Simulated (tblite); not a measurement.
Species: C3H6NSi (doublet state).
Structure used (GFN2-xTB), in Å, numbered top down from 1:
```xyz
11
C3H6NSi angstrom
Si    -1.9064   -0.0067    0.1295
C     -0.1879    0.3055   -0.4857
C      0.9662   -0.3961   -0.0316
C      2.3148    0.1975   -0.1478
N      2.1179   -0.6706   -1.0163
H     -2.8352   -0.0474   -1.0029
H     -2.3361    1.0677    1.0375
H     -1.9308   -1.2742    0.8606
H     -0.0119    1.0542   -1.2461
H      0.8222   -1.1679    0.7160
H      2.9927    0.9406    0.2007
```

Method: GFN2-xTB as coded in tblite; computed harmonic values from a numerical Hessian at the method's own geometry, unscaled. This tight-binding method is rough: wavenumbers can miss measured ones by several per cent, in bad cases by 10 to 20. Modes of hydrogen on silicon can be 10 to 20 % off. One conformer, not necessarily the lowest. Open shells enter through the occupations alone, without spin polarisation, and single modes of such species can be off by tens of per cent. The optimisation stopped once no atom felt more than 0.01 eV/Å.

Lowest wavenumbers of the output (negative numbers stand for imaginary wavenumbers):
```
mode    cm-1
  1     -31.5
  2      92.3
  3     201.9
  4     343.5
  5     356.1
  6     513.3
  7     537.5
  8     587.1
```

Question: Is this structure a minimum?

Answer: Not by this Hessian. 1 mode is imaginary beyond 20i (32i cm⁻¹), so at this level the point lies at or near a first-order saddle. The curvature is small, so loose convergence or finite differences may be the whole cause.

Question: Which atoms move in the imaginary mode?

Answer: 32i: H7 (hydrogen on silicon) 28 %, H6 (hydrogen on silicon) 28 %, H8 (hydrogen on silicon) 23 %. These are shares of the mass-weighted motion.

Question: What is the remedy?

Answer: Step along that mode in both directions, optimise again with tighter thresholds and repeat the frequencies. The zero-point energy of this point (45.4 kcal/mol) counts the 26 real modes alone, and thermal corrections from it aren't those of a minimum.

Cost: the GFN2-xTB harmonic vibrations run behind this (11 atoms in its input) took 0.18 s (wall time) on one thread of Arm Neoverse V2, with a peak memory of 0.18 GiB. The host was shared with other jobs.
